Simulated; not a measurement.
Charge is removed step by step from the 6p down level of Pu+, starting from [Hg] 5f6 6p(up 3, down 3) 7s1. All-electron calculation, non-relativistic Kohn-Sham, PBE, spin-polarised, spherical densities, point nucleus; open shells are filled with parallel spins first (spin-orbit coupling, left out, can overturn this in heavy ions); relativity is left out, which matters for an element this heavy. Program: a radial shooting solver on a logarithmic mesh with Libxc functionals.

removed (e)  E - E(0) (eV)  eigenvalue (eV)  E minus straight line (eV)
0                    0.000          -25.236                       0.000
0.25                 6.607          -27.629                      -0.916
0.5                 13.818          -30.066                      -1.228
0.75                21.643          -32.542                      -0.926
1                   30.092          -35.053                       0.000

Removing the whole electron costs 30.092 eV by Delta-SCF, against 25.236 eV from minus the eigenvalue at the starting occupation. Slater's transition state (half an electron removed) gives 30.066 eV. Integrating minus the eigenvalue over the occupation (Janak's theorem) gives 30.092 eV. The mean slope of the eigenvalue, de/dn, is 9.82 eV per electron.

Cost: 5 timed runs behind this took 0.2 s of wall time each, on one thread (processor not recorded).
